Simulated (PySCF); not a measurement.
Finite-field polarisability of Fr⁺ (francium, charge +1)

[Rn], closed-shell 1S. Calculation: PySCF 2.14, in ANO-RCC-VTZP (9s8p5d3f2g, 97 functions); scalar relativity by spin-free X2C-1e. Frozen: [Xe] 4f14 5d10. Energy changes in a uniform field (μhartree):

| axis | F (au) | HF | MP2 | CCSD | CCSD(T) |
| --- | --- | --- | --- | --- | --- |
| x | 0.0035 | -101.925 | -102.809 | -102.458 | -102.619 |
| x | 0.007 | -407.841 | -411.383 | -409.975 | -410.621 |

Task: Derive α along x at CCSD(T) from the two fields.

Result: With ΔE = −αF²/2 − γF⁴/24, α = −(16 ΔE(F) − ΔE(2F))/(6F²) = 16.75 bohr³.

Task: And the mean polarisability at each level?

Result: HF 16.64, MP2 16.78, CCSD 16.73, CCSD(T) 16.75 bohr³.

The basis has no added diffuse functions, which lowers α.
